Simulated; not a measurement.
All-electron atom: In III in [Kr] 4d9.5 5s1 5d0.5 (fractional occupations, a model configuration).

All-electron calculation, scalar-relativistic Kohn-Sham, PBE, spin-polarised, spherical densities, finite nucleus; open shells are filled with parallel spins first (spin-orbit coupling, left out, can overturn this in heavy ions); Fermi nuclear charge, rms radius 4.6156 fm. Program: a radial shooting solver on a logarithmic mesh with Libxc functionals.

Energy parts (eV):
| part | energy |
|---|---|
| total | -160004.512 |
| kinetic | 166767.774 |
| electron-nucleus | -385810.057 |
| Hartree | 63359.326 |
| exchange-correlation | -4321.556 |

Orbitals (lengths in bohr, moments of r in powers of bohr; <r^-3> diverges for s and p1/2):
[
 {"orbital": "1s up", "occ.": "1", "eigenvalue (eV)": "-27776.33", "<r^4>": "3.718e-06", "<r>": "0.02971", "<r^-3>": "-", "<r^2>": "0.001195"},
 {"orbital": "1s down", "occ.": "1", "eigenvalue (eV)": "-27776.29", "<r^4>": "3.718e-06", "<r>": "0.02971", "<r^-3>": "-", "<r^2>": "0.001195"},
 {"orbital": "2s up", "occ.": "1", "eigenvalue (eV)": "-4179.003", "<r^4>": "0.0006514", "<r>": "0.1285", "<r^-3>": "-", "<r^2>": "0.01947"},
 {"orbital": "2s down", "occ.": "1", "eigenvalue (eV)": "-4178.863", "<r^4>": "0.0006513", "<r>": "0.1285", "<r^-3>": "-", "<r^2>": "0.01947"},
 {"orbital": "2p up", "occ.": "3", "eigenvalue (eV)": "-3753.386", "<r^4>": "0.0004679", "<r>": "0.1122", "<r^-3>": "4373", "<r^2>": "0.01536"},
 {"orbital": "2p down", "occ.": "3", "eigenvalue (eV)": "-3753.273", "<r^4>": "0.0004679", "<r>": "0.1122", "<r^-3>": "4374", "<r^2>": "0.01536"},
 {"orbital": "3s up", "occ.": "1", "eigenvalue (eV)": "-811.9715", "<r^4>": "0.02950", "<r>": "0.3486", "<r^-3>": "-", "<r^2>": "0.1390"},
 {"orbital": "3s down", "occ.": "1", "eigenvalue (eV)": "-811.8759", "<r^4>": "0.02949", "<r>": "0.3486", "<r^-3>": "-", "<r^2>": "0.1389"},
 {"orbital": "3p up", "occ.": "3", "eigenvalue (eV)": "-672.5814", "<r^4>": "0.03133", "<r>": "0.3471", "<r^-3>": "800.7", "<r^2>": "0.1399"},
 {"orbital": "3p down", "occ.": "3", "eigenvalue (eV)": "-672.4761", "<r^4>": "0.03131", "<r>": "0.3471", "<r^-3>": "800.7", "<r^2>": "0.1398"},
 {"orbital": "3d up", "occ.": "5", "eigenvalue (eV)": "-456.1836", "<r^4>": "0.02898", "<r>": "0.3243", "<r^-3>": "110.0", "<r^2>": "0.1250"},
 {"orbital": "3d down", "occ.": "5", "eigenvalue (eV)": "-456.0429", "<r^4>": "0.02896", "<r>": "0.3243", "<r^-3>": "110.0", "<r^2>": "0.1250"},
 {"orbital": "4s up", "occ.": "1", "eigenvalue (eV)": "-142.9348", "<r^4>": "0.9819", "<r>": "0.8465", "<r^-3>": "-", "<r^2>": "0.8110"},
 {"orbital": "4s down", "occ.": "1", "eigenvalue (eV)": "-142.4156", "<r^4>": "0.9778", "<r>": "0.8460", "<r^-3>": "-", "<r^2>": "0.8098"},
 {"orbital": "4p up", "occ.": "3", "eigenvalue (eV)": "-101.3049", "<r^4>": "1.447", "<r>": "0.9184", "<r^-3>": "140.8", "<r^2>": "0.9642"},
 {"orbital": "4p down", "occ.": "3", "eigenvalue (eV)": "-100.7495", "<r^4>": "1.435", "<r>": "0.9172", "<r^-3>": "141.1", "<r^2>": "0.9612"},
 {"orbital": "4d up", "occ.": "5", "eigenvalue (eV)": "-41.2601", "<r^4>": "4.453", "<r>": "1.148", "<r^-3>": "12.84", "<r^2>": "1.562"},
 {"orbital": "4d down", "occ.": "4.5", "eigenvalue (eV)": "-40.5357", "<r^4>": "4.306", "<r>": "1.140", "<r^-3>": "12.98", "<r^2>": "1.540"},
 {"orbital": "5s up", "occ.": "1", "eigenvalue (eV)": "-26.6369", "<r^4>": "50.19", "<r>": "2.270", "<r^-3>": "-", "<r^2>": "5.795"},
 {"orbital": "5s down", "occ.": "0", "eigenvalue (eV)": "-25.2249", "<r^4>": "49.20", "<r>": "2.261", "<r^-3>": "-", "<r^2>": "5.747"},
 {"orbital": "5d up", "occ.": "0.5", "eigenvalue (eV)": "-9.5183", "<r^4>": "585.8", "<r>": "4.152", "<r^-3>": "0.8826", "<r^2>": "19.54"}
]

The highest occupied level is 5d up at -9.518 eV. The configuration is held as typed, so some empty levels lie below it. The electron density at the nucleus is 1.795e+05 e/bohr^3 (large components only). The density falls to 0.001 e/bohr^3 at r = 4.00 bohr.

Run time: the run behind this took 0.19 s on one thread (processor not recorded).
